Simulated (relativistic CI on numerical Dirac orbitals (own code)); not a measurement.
**Inner-shell lines of No⁷²⁺**

Method of calculation: Dirac-Coulomb-Breit CI, orbitals from a KLI potential per configuration, model QED, valence Slater integrals scaled by 0.85 (own radial code, finite nucleus).

CI space (outside the closed core [Ar]): 3d10 4s2, 3d9 4s2 4p, 3d9 4s2 4f, 3d9 4s2 5p, 3d9 4s 4p2, 3d10 4s 4p, 3d9 4s 4p 4f. Levels of other configurations are missing.

The table holds the strongest lines. The upper levels have an inner-shell vacancy. Auger decay, open to those above the ionisation limit, is not computed, and radiative decays to configurations outside the model are missing too. Absolute energies can be off by a few tenths of a per cent, and at this charge the scaling can make term splittings too narrow, so close lines can change order. LS names give the leading component, which can be well under half, for lower levels too. Brackets number the levels in order of energy.

```tsv
λ (Å)	Upper	Lower	A (s⁻¹)	gA (s⁻¹)
2.62191	3d9 4s 4p 4f 3P_0 [119]	3d10 4s 4p 3P°_1 [3]	1.31e+15	1.31e+15
2.62182	3d9 4s 4p 4f 3D_1 [118]	3d10 4s 4p 3P°_0 [2]	1.29e+15	3.86e+15
2.6217	3d9 4s 4p 4f 3D_1 [120]	3d10 4s 4p 3P°_1 [3]	1.30e+15	3.89e+15
2.6217	3d9 4s 4p 4f 3D_2 [121]	3d10 4s 4p 3P°_1 [3]	1.29e+15	6.47e+15
2.62077	3d9 4s 4p 4f 3D_3 [249]	3d10 4s 4p 3P°_2 [4]	5.90e+14	4.13e+15
2.62068	3d9 4s2 4f 1P°_1 [63]	3d10 4s2 1S_0 [1]	1.31e+15	3.93e+15
2.62055	3d9 4s 4p 4f 3P_2 [250]	3d10 4s 4p 3P°_2 [4]	8.94e+14	4.47e+15
2.62005	3d9 4s 4p 4f 1D_2 [255]	3d10 4s 4p 1P°_1 [5]	1.28e+15	6.42e+15
2.61998	3d9 4s 4p 4f 1P_1 [256]	3d10 4s 4p 1P°_1 [5]	1.32e+15	3.96e+15
2.61978	3d9 4s 4p 4f 3D_3 [251]	3d10 4s 4p 3P°_2 [4]	7.01e+14	4.91e+15
2.61955	3d9 4s 4p 4f 3P_2 [253]	3d10 4s 4p 3P°_2 [4]	3.95e+14	1.98e+15
2.61838	3d9 4s 4p 4f 3P_1 [254]	3d10 4s 4p 3P°_2 [4]	1.27e+15	3.82e+15
2.61821	3d9 4s 4p 4f 3P_0 [257]	3d10 4s 4p 1P°_1 [5]	1.35e+15	1.35e+15
2.48939	3d9 4s 4p 4f 1P_1 [293]	3d10 4s 4p 1P°_1 [5]	9.50e+13	2.85e+14
2.48658	3d9 4s 4p 4f 3F_2 [300]	3d10 4s 4p 1P°_1 [5]	4.85e+13	2.43e+14
2.4852	3d9 4s 4p 4f 3F_2 [275]	3d10 4s 4p 3P°_2 [4]	1.17e+14	5.83e+14
2.4846	3d9 4s 4p 4f 3D_2 [156]	3d10 4s 4p 3P°_1 [3]	1.28e+15	6.40e+15
2.48415	3d9 4s 4p 4f 3D_1 [152]	3d10 4s 4p 3P°_0 [2]	1.45e+15	4.35e+15
2.48357	3d9 4s 4p 4f 3P_1 [157]	3d10 4s 4p 3P°_1 [3]	1.10e+15	3.31e+15
2.48355	3d9 4s 4p 4f 3D_3 [277]	3d10 4s 4p 3P°_2 [4]	5.73e+14	4.01e+15
2.48296	3d9 4s 4p 4f 3G_3 [279]	3d10 4s 4p 3P°_2 [4]	1.38e+14	9.69e+14
2.48266	3d9 4s 4p 4f 3P_2 [280]	3d10 4s 4p 3P°_2 [4]	1.29e+15	6.43e+15
2.48262	3d9 4s 4p 4f 3P_0 [159]	3d10 4s 4p 3P°_1 [3]	1.57e+15	1.57e+15
2.48203	3d9 4s2 4f 1P°_1 [125]	3d10 4s2 1S_0 [1]	1.55e+15	4.66e+15
2.48153	3d9 4s 4p 4f 3S_1 [282]	3d10 4s 4p 3P°_2 [4]	1.51e+15	4.53e+15
2.48148	3d9 4s 4p 4f 3P_2 [304]	3d10 4s 4p 1P°_1 [5]	5.73e+14	2.87e+15
2.48118	3d9 4s 4p 4f 1P_1 [305]	3d10 4s 4p 1P°_1 [5]	1.41e+15	4.24e+15
2.48083	3d9 4s 4p 4f 3F_2 [306]	3d10 4s 4p 1P°_1 [5]	7.05e+14	3.52e+15
2.48054	3d9 4s 4p 4f 3P_1 [161]	3d10 4s 4p 3P°_1 [3]	3.85e+14	1.16e+15
2.47995	3d9 4s 4p 4f 3D_2 [163]	3d10 4s 4p 3P°_1 [3]	2.16e+14	1.08e+15
2.47954	3d9 4s 4p 4f 3P_0 [308]	3d10 4s 4p 1P°_1 [5]	1.52e+15	1.52e+15
2.47943	3d9 4s 4p 4f 3P_2 [286]	3d10 4s 4p 3P°_2 [4]	1.19e+14	5.95e+14
2.47937	3d9 4s 4p 4f 3F_2 [310]	3d10 4s 4p 1P°_1 [5]	1.85e+14	9.24e+14
2.47842	3d9 4s 4p 4f 3D_3 [288]	3d10 4s 4p 3P°_2 [4]	4.38e+14	3.06e+15
2.4778	3d9 4s 4p 4f 3D_3 [292]	3d10 4s 4p 3P°_2 [4]	3.02e+14	2.12e+15
```

The calculation behind this needed 0.71 s of wall time on one thread (processor not recorded).
